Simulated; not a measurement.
Someone proposes this structure and relaxes it. [Li(OH)]+ (intended: bonds Li1–O2, O2–H3), every atom displaced at random, sigma 0.30 A.

```xyz
3

Li    -0.7625    -0.6624    -0.7018
O     -0.1152    -0.2062     0.2646
H      0.8777     0.8686     0.4373
```
Charge +1, spin multiplicity 2.

Method: PBE/6-31G, unrestricted.

After 8 energy evaluations the energy has fallen by 131.5 kcal/mol and the intended bonds are there. Against the start: Newly counted as bonds: O2–H3 (1.47 → 1.00 Å). The end point (C∞v): minimum.

Final geometry:
Distances (Å): Li1–O2 1.874, O2–H3 0.998; angles (°): Li1–O2–H3 179.9.

At the end point <S²> = 0.75. This linear structure has bending modes that are not degenerate, as happens for one component of a Π or Δ state; one real determinant describes such a state only in part. The multiplicity was held at 2; other spin states were not compared, and one may lie lower. Bonds are judged by distance (1.2 times the sum of covalent radii, 1.32 for bridging hydrogen, 1.5 where pieces are held stiffly; atoms across a flat four-ring of two O, N, S or halogen bridges, and doubly bridged s-block atoms, are not joined).
